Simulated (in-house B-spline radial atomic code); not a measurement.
Inner levels of radon as electrons are removed. A shift is the extra binding of the orbital against the neutral atom ([Xe] 4f14 5d10 6s2 6p6). The density at the nucleus is averaged over the nuclear charge. Computed with an all-electron radial atomic-structure program (B-spline basis): Dirac-Hartree-Fock, average of the configuration, finite nuclei.

```json
{"ion": "Rn24+", "configuration": "[Kr] 4d10 4f14 5s2", "shift of 3s1/2 (eV)": "604.57", "shift of 2p3/2 (eV)": "621.01", "shift of 2p1/2 (eV)": "622.93", "radius of 3s1/2 (bohr)": "0.16214", "radius of 2p3/2 (bohr)": "0.06046", "radius of 2p1/2 (bohr)": "0.05108", "Σ<r²> (bohr²)": "7.1466", "change of density at nucleus (bohr⁻³)": "1242.15"}
{"ion": "Rn25+", "configuration": "[Kr] 4d10 4f14 5s1", "shift of 3s1/2 (eV)": "644.58", "shift of 2p3/2 (eV)": "663.24", "shift of 2p1/2 (eV)": "665.45", "radius of 3s1/2 (bohr)": "0.16214", "radius of 2p3/2 (bohr)": "0.060457", "radius of 2p1/2 (bohr)": "0.051078", "Σ<r²> (bohr²)": "6.5487", "change of density at nucleus (bohr⁻³)": "-2481.58"}
{"ion": "Rn26+", "configuration": "[Kr] 4d10 4f14", "shift of 3s1/2 (eV)": "?", "shift of 2p3/2 (eV)": "?", "shift of 2p1/2 (eV)": "?", "radius of 3s1/2 (bohr)": "?", "radius of 2p3/2 (bohr)": "?", "radius of 2p1/2 (bohr)": "?", "Σ<r²> (bohr²)": "?", "change of density at nucleus (bohr⁻³)": "?"}
{"ion": "Rn27+", "configuration": "[Kr] 4d10 4f13", "shift of 3s1/2 (eV)": "?", "shift of 2p3/2 (eV)": "?", "shift of 2p1/2 (eV)": "?", "radius of 3s1/2 (bohr)": "?", "radius of 2p3/2 (bohr)": "?", "radius of 2p1/2 (bohr)": "?", "Σ<r²> (bohr²)": "?", "change of density at nucleus (bohr⁻³)": "?"}
{"ion": "Rn28+", "configuration": "[Kr] 4d10 4f12", "shift of 3s1/2 (eV)": "811.89", "shift of 2p3/2 (eV)": "831.34", "shift of 2p1/2 (eV)": "833.34", "radius of 3s1/2 (bohr)": "0.16208", "radius of 2p3/2 (bohr)": "0.06046", "radius of 2p1/2 (bohr)": "0.05108", "Σ<r²> (bohr²)": "5.4334", "change of density at nucleus (bohr⁻³)": "-5845.65"}
{"ion": "Rn29+", "configuration": "[Kr] 4d10 4f11", "shift of 3s1/2 (eV)": "?", "shift of 2p3/2 (eV)": "?", "shift of 2p1/2 (eV)": "?", "radius of 3s1/2 (bohr)": "?", "radius of 2p3/2 (bohr)": "?", "radius of 2p1/2 (bohr)": "?", "Σ<r²> (bohr²)": "?", "change of density at nucleus (bohr⁻³)": "?"}
{"ion": "Rn30+", "configuration": "[Kr] 4d10 4f10", "shift of 3s1/2 (eV)": "944.61", "shift of 2p3/2 (eV)": "962.77", "shift of 2p1/2 (eV)": "964.22", "radius of 3s1/2 (bohr)": "0.162", "radius of 2p3/2 (bohr)": "0.060465", "radius of 2p1/2 (bohr)": "0.051084", "Σ<r²> (bohr²)": "4.9482", "change of density at nucleus (bohr⁻³)": "-5279.52"}
{"ion": "Rn31+", "configuration": "[Kr] 4d10 4f9", "shift of 3s1/2 (eV)": "1013.16", "shift of 2p3/2 (eV)": "1030.78", "shift of 2p1/2 (eV)": "1031.95", "radius of 3s1/2 (bohr)": "0.16196", "radius of 2p3/2 (bohr)": "0.060468", "radius of 2p1/2 (bohr)": "0.051087", "Σ<r²> (bohr²)": "4.7215", "change of density at nucleus (bohr⁻³)": "-4974.51"}
{"ion": "Rn32+", "configuration": "[Kr] 4d10 4f8", "shift of 3s1/2 (eV)": "1083.15", "shift of 2p3/2 (eV)": "1100.31", "shift of 2p1/2 (eV)": "1101.18", "radius of 3s1/2 (bohr)": "0.16191", "radius of 2p3/2 (bohr)": "0.060471", "radius of 2p1/2 (bohr)": "0.051089", "Σ<r²> (bohr²)": "4.5045", "change of density at nucleus (bohr⁻³)": "-4654.77"}
{"ion": "Rn33+", "configuration": "[Kr] 4d10 4f7", "shift of 3s1/2 (eV)": "1154.57", "shift of 2p3/2 (eV)": "1171.36", "shift of 2p1/2 (eV)": "1171.92", "radius of 3s1/2 (bohr)": "0.16185", "radius of 2p3/2 (bohr)": "0.060474", "radius of 2p1/2 (bohr)": "0.051091", "Σ<r²> (bohr²)": "4.2965", "change of density at nucleus (bohr⁻³)": "-4320.48"}
{"ion": "Rn34+", "configuration": "[Kr] 4d10 4f6", "shift of 3s1/2 (eV)": "1227.4", "shift of 2p3/2 (eV)": "1243.91", "shift of 2p1/2 (eV)": "1244.16", "radius of 3s1/2 (bohr)": "0.1618", "radius of 2p3/2 (bohr)": "0.060478", "radius of 2p1/2 (bohr)": "0.051094", "Σ<r²> (bohr²)": "4.0969", "change of density at nucleus (bohr⁻³)": "-3971.67"}
```

(1) Fill in the row of Rn26+.

(2) Fill in the row of Rn27+.

(3) Fill in the row of Rn29+.

Answers

(1) shift of 3s1/2 (eV): 685.13; shift of 2p3/2 (eV): 706.1; shift of 2p1/2 (eV): 708.6; radius of 3s1/2 (bohr): 0.16214; radius of 2p3/2 (bohr): 0.060454; radius of 2p1/2 (bohr): 0.051076; Σ<r²> (bohr²): 5.9667; change of density at nucleus (bohr⁻³): -6353.08.

(2) shift of 3s1/2 (eV): 747.75; shift of 2p3/2 (eV): 767.94; shift of 2p1/2 (eV): 770.2; radius of 3s1/2 (bohr): 0.16211; radius of 2p3/2 (bohr): 0.060457; radius of 2p1/2 (bohr): 0.051078; Σ<r²> (bohr²): 5.6936; change of density at nucleus (bohr⁻³): -6106.76.

(3) shift of 3s1/2 (eV): 877.51; shift of 2p3/2 (eV): 896.29; shift of 2p1/2 (eV): 898.02; radius of 3s1/2 (bohr): 0.16204; radius of 2p3/2 (bohr): 0.060463; radius of 2p1/2 (bohr): 0.051082; Σ<r²> (bohr²): 5.1852; change of density at nucleus (bohr⁻³): -5569.98.

Time and hardware: 12 timed runs behind this needed 0.67 to 1.9 s of wall time each (median 0.97 s), on one thread (processor not recorded).
